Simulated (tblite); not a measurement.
Species: C₆H₇N₂ (doublet state).
Numbering: `[NH2:1][c:2]1[cH:3][c:4][cH:5][c:6]([NH2:7])[cH:8]1` (hydrogens: H9, H10 on N1; H11 on C3; H12 on C5; H13, H14 on N7; H15 on C8)
Bond orders are those of one Lewis drawing.

Computed with GFN2-xTB (tblite), gas phase: L-BFGS steps from a force-field or distance-geometry start until the largest atomic force falls under 0.01 eV/Å.

Step 7: E = -602.0713 eV
```
atom  x, y, z in Å  |  force x, y, z in eV/Å
N1      2.4374   -0.5891    0.1960    0.378  -0.265  -0.193
C2      1.1981    0.0153    0.0520    0.431  -0.023   0.124
C3      1.1112    1.4186    0.0260   -0.155  -0.034   0.072
C4     -0.1452    1.9307   -0.0404   -0.044   0.457  -0.062
C5     -1.3045    1.2260   -0.0980    0.017   0.029   0.024
C6     -1.1951   -0.1742   -0.0569   -0.592   0.031  -0.117
N7     -2.3359   -0.9357   -0.1830   -0.235  -0.256  -0.012
C8      0.0560   -0.7647    0.0072   -0.113   0.186   0.056
H9      3.1737   -0.3735   -0.4488    0.089   0.209   0.245
H10     2.6544   -1.1762    0.9796   -0.124  -0.055  -0.168
H11     1.9895    2.0425    0.1303   -0.060  -0.181  -0.091
H12    -2.2726    1.6991   -0.2126    0.126  -0.098   0.080
H13    -2.2970   -1.8303   -0.6439    0.001   0.099   0.338
H14    -3.2043   -0.6429    0.2343    0.192   0.020  -0.287
H15     0.1299   -1.8376    0.0364    0.087  -0.120  -0.009
```

Step 8: E = -602.0992 eV
```
atom  x, y, z in Å  |  force x, y, z in eV/Å
N1      2.4277   -0.6024    0.1853    0.352  -0.218  -0.291
C2      1.1967    0.0126    0.0451    0.270  -0.034   0.144
C3      1.1122    1.4187    0.0146   -0.090  -0.098   0.150
C4     -0.1413    1.9383   -0.0392   -0.120   0.293  -0.070
C5     -1.2960    1.2241   -0.0868   -0.046  -0.008  -0.030
C6     -1.1933   -0.1779   -0.0478   -0.463   0.081  -0.144
N7     -2.3341   -0.9340   -0.1828   -0.208  -0.154   0.039
C8      0.0562   -0.7738    0.0070   -0.125   0.263   0.074
H9      3.1666   -0.3263   -0.4339    0.182   0.116   0.378
H10     2.6243   -1.1969    0.9695   -0.003  -0.003  -0.232
H11     1.9892    2.0436    0.1277   -0.038  -0.214  -0.120
H12    -2.2689    1.6827   -0.2098    0.098  -0.018   0.098
H13    -2.2670   -1.8425   -0.6134   -0.155   0.133   0.367
H14    -3.2059   -0.6080    0.2077    0.245  -0.152  -0.352
H15     0.1291   -1.8503    0.0348    0.100   0.012  -0.011
```

Step 9: E = -602.1284 eV
```
atom  x, y, z in Å  |  force x, y, z in eV/Å
N1      2.4253   -0.6176    0.1701    0.090  -0.163  -0.307
C2      1.1984    0.0088    0.0419    0.061   0.020   0.111
C3      1.1108    1.4177    0.0078   -0.070  -0.145   0.195
C4     -0.1402    1.9496   -0.0395   -0.060   0.000  -0.051
C5     -1.2888    1.2238   -0.0777   -0.134  -0.035  -0.083
C6     -1.1974   -0.1800   -0.0428   -0.146   0.112  -0.121
N7     -2.3361   -0.9346   -0.1816    0.025  -0.032   0.033
C8      0.0543   -0.7770    0.0085   -0.108   0.168   0.079
H9      3.1655   -0.2833   -0.4147    0.325   0.072   0.421
H10     2.5988   -1.2156    0.9577    0.131   0.042  -0.261
H11     1.9881    2.0402    0.1232    0.013  -0.193  -0.129
H12    -2.2643    1.6688   -0.2055    0.010   0.090   0.096
H13    -2.2443   -1.8528   -0.5814   -0.273   0.070   0.333
H14    -3.2048   -0.5805    0.1792    0.060  -0.214  -0.302
H15     0.1302   -1.8595    0.0331    0.077   0.206  -0.014
```

Step 10: E = -602.1602 eV
```
atom  x, y, z in Å  |  force x, y, z in eV/Å
N1      2.4243   -0.6352    0.1497   -0.095  -0.066  -0.401
C2      1.2018    0.0051    0.0414   -0.231   0.018   0.047
C3      1.1070    1.4147    0.0057    0.041  -0.133   0.203
C4     -0.1399    1.9597   -0.0409   -0.072  -0.302  -0.017
C5     -1.2847    1.2237   -0.0712   -0.122   0.004  -0.119
C6     -1.2040   -0.1801   -0.0409    0.258   0.123  -0.067
N7     -2.3367   -0.9362   -0.1801    0.136   0.129   0.059
C8      0.0502   -0.7766    0.0115    0.012   0.089   0.069
H9      3.1720   -0.2421   -0.3883    0.354   0.031   0.491
H10     2.5784   -1.2320    0.9413    0.250   0.048  -0.209
H11     1.9873    2.0328    0.1162    0.046  -0.152  -0.124
H12    -2.2601    1.6580   -0.1995   -0.134   0.212   0.075
H13    -2.2293   -1.8613   -0.5451   -0.315  -0.122   0.233
H14    -3.2036   -0.5594    0.1471   -0.160  -0.210  -0.230
H15     0.1328   -1.8631    0.0312    0.031   0.331  -0.012
```

Q: Estimate the geometry and energy of step 11. (The exact step hangs on the optimiser's Hessian estimate; all steps are aligned on step 10, rigid shifts and turns removed.)

A: E = -602.2122 eV, largest force 0.748 eV/Å
```
atom  x, y, z in Å  |  force x, y, z in eV/Å
N1      2.4212   -0.6668    0.1051   -0.047   0.242  -0.580
C2      1.2036   -0.0014    0.0411   -0.419   0.046  -0.064
C3      1.1021    1.4074    0.0061    0.102  -0.081   0.175
C4     -0.1414    1.9694   -0.0432    0.086  -0.627   0.053
C5     -1.2798    1.2239   -0.0624   -0.196   0.073  -0.162
C6     -1.2111   -0.1781   -0.0384    0.690   0.072   0.015
N7     -2.3358   -0.9359   -0.1760    0.246   0.176   0.045
C8      0.0443   -0.7738    0.0179    0.126  -0.105   0.034
H9      3.1887   -0.1704   -0.3308    0.062  -0.214   0.714
H10     2.5483   -1.2585    0.9079    0.383   0.106  -0.174
H11     1.9872    2.0173    0.1016    0.116  -0.058  -0.103
H12    -2.2562    1.6439   -0.1877   -0.311   0.368   0.040
H13    -2.2096   -1.8777   -0.4767   -0.360  -0.250   0.150
H14    -3.2037   -0.5275    0.0857   -0.431  -0.181  -0.142
H15     0.1378   -1.8638    0.0279   -0.047   0.431  -0.002
```

The energy changes by -0.0521 eV. The first-order estimate −F·Δx gives -0.0706 eV and the mean of the old and new forces, exact on a quadratic surface, -0.0494 eV. The step makes an angle of 69° with the force vector and moves no atom by more than 0.093 Å.

What follows is the cost of the whole relaxation. The run took 0.32 s of wall time on one thread, Arm Neoverse V1 (aarch64), shared host with 32 logical CPUs at a one-minute load of 5.6.
